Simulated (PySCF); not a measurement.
Isomers of C7H8O2P2, mass 186.000 u with the commonest isotopes. Computed with PBE0/pcSseg-1 in PySCF (dipole) on a GFN2-xTB geometry, gas phase. One conformer each, none proved a minimum here; rigid rotors.

Question: Order these by rotational constant B, smallest first.
A. `[CH3:1][O:2][C:3](=[O:4])[c:5]1[p:6][cH:7][cH:8][c:9]([CH3:10])[p:11]1` with C1–O2–C3–O4 1°, O2–C3–C5–P6 179°
B. `[CH3:1][O:2][C:3](=[O:4])[c:5]1[cH:6][p:7][c:8]([CH3:9])[p:10][cH:11]1` with C1–O2–C3–O4 0°, O2–C3–C5–C6 3°
C. `[CH3:1][O:2][C:3](=[O:4])[c:5]1[cH:6][p:7][cH:8][p:9][c:10]1[CH3:11]` with C1–O2–C3–O4 0°, O2–C3–C5–C6 57°

Answer: B (474.4 MHz), C (595.9 MHz), A (633.1 MHz).

Question: Order these by rotational constant A, largest first.
A. `[CH3:1][O:2][C:3](=[O:4])[c:5]1[p:6][cH:7][cH:8][c:9]([CH3:10])[p:11]1` with C1–O2–C3–O4 1°, O2–C3–C5–P6 179°
B. `[CH3:1][O:2][C:3](=[O:4])[c:5]1[cH:6][p:7][c:8]([CH3:9])[p:10][cH:11]1` with C1–O2–C3–O4 0°, O2–C3–C5–C6 3°
C. `[CH3:1][O:2][C:3](=[O:4])[c:5]1[cH:6][p:7][cH:8][p:9][c:10]1[CH3:11]` with C1–O2–C3–O4 0°, O2–C3–C5–C6 57°

Answer: B (1961 MHz), A (1453 MHz), C (1411 MHz).

Question: Order these by radius of gyration √(Σ m r²/M), smallest first.
A. `[CH3:1][O:2][C:3](=[O:4])[c:5]1[cH:6][p:7][cH:8][p:9][c:10]1[CH3:11]` with C1–O2–C3–O4 0°, O2–C3–C5–C6 57°
B. `[CH3:1][O:2][C:3](=[O:4])[c:5]1[cH:6][p:7][c:8]([CH3:9])[p:10][cH:11]1` with C1–O2–C3–O4 0°, O2–C3–C5–C6 3°
C. `[CH3:1][O:2][C:3](=[O:4])[c:5]1[p:6][cH:7][cH:8][c:9]([CH3:10])[p:11]1` with C1–O2–C3–O4 1°, O2–C3–C5–P6 179°

Answer: C (2.479 Å), A (2.506 Å), B (2.664 Å).

```tsv
SMILES	point group	Ia (u·Å²)	Ib (u·Å²)	Ic (u·Å²)	κ	μa (D)	μb (D)	μc (D)
COC(=O)c1cpcpc1C	C1	358.21	848.06	1130.29	-0.69	1.68	0.46	1.29
COC(=O)c1pccc(C)p1	near Cs	347.75	798.20	1139.52	-0.62	2.34	2.08	0.09
COC(=O)c1cpc(C)pc1	–	257.71	1065.27	1316.40	-0.89	0.47	1.69	0.17
```

Time and hardware: 3 timed runs behind this (PBE0/pcSseg-1 NMR shielding; inputs of 19 atoms) needed 48 to 67 s of wall time each, on one thread of Arm Neoverse V1 or Arm Neoverse V2. The hosts were shared with other jobs, which can slow a run.
